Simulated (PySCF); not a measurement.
A geometry optimisation on [Ag(ox)F2]2- (`O=C1[O][Ag-2]([F])([F])[O]C1=O`) [radical].

Method: PBE0-D3(BJ)/def2-SVP geometry optimisation, gas phase, def2 core potentials past Kr (PySCF 2.14.0). Start geometry: GFN2-xTB. The input is one job of a driver script: a line of settings, then coordinates in Å.

Input:
```
{"job": {"xc": "PBE0", "basis": "def2-SVP", "d3": "d3bj", "grid": 1, "maxiter": 40, "kind": "geom"}, "charge": -2, "multiplicity": 2}
Ag    -1.097570    -1.110990     0.004470
O      1.057790    -0.833890     0.029050
C      1.458200     0.373250     0.010770
O      2.644610     0.707480     0.012150
C      0.354970     1.464760    -0.017100
O      0.677040     2.654510    -0.028560
O     -0.847680     1.051650    -0.028380
F     -3.169190    -1.120910     0.030850
F     -1.078170    -3.185840    -0.013250
```

Output:
```
step   0  E = -722.75593051  max force = 0.014918
step   1  E = -722.75679692  max force = 0.006868
step   2  E = -722.75672039  max force = 0.005542
step   3  E = -722.75712886  max force = 0.000696
step   4  E = -722.75713836  max force = 0.000386
optimisation converged
```

Energies in Eh; «max force» is the largest Cartesian gradient component in Eh/bohr.

Give the first gradient maximum in eV/Å.

With 1 Eh/bohr = 51.422 eV/Å, 0.767 eV/Å.

Main results: final energy -722.75714 Eh after 4 steps.

Where do the atoms end?

0.023 Å rms from the input after alignment:
```
atom  x, y, z in Å
Ag1   -1.1031   -1.1208    0.0048
O2     1.0482   -0.8495    0.0170
C3     1.4608    0.3631    0.0059
O4     2.6405    0.7079    0.0103
C5     0.3395    1.4673   -0.0144
O6     0.6654    2.6524   -0.0247
O7    -0.8665    1.0361   -0.0192
F8    -3.1417   -1.0974    0.0309
F9    -1.0431   -3.1591   -0.0106
```

The ion is multiply charged and computed in the gas phase, without counter-ions or solvent; whether it holds all its electrons wasn't checked.

How long does this job take on one thread of an Arm Neoverse V1 (shared host)?

About 91 s.
Labels such as C1 count atoms from 1, the log's own numbers from 0.

For an open-shell metal species like this, the optimisation's SCF solution wasn't tested for stability and no frequencies at its level were run, so a lower state or another shape may exist.
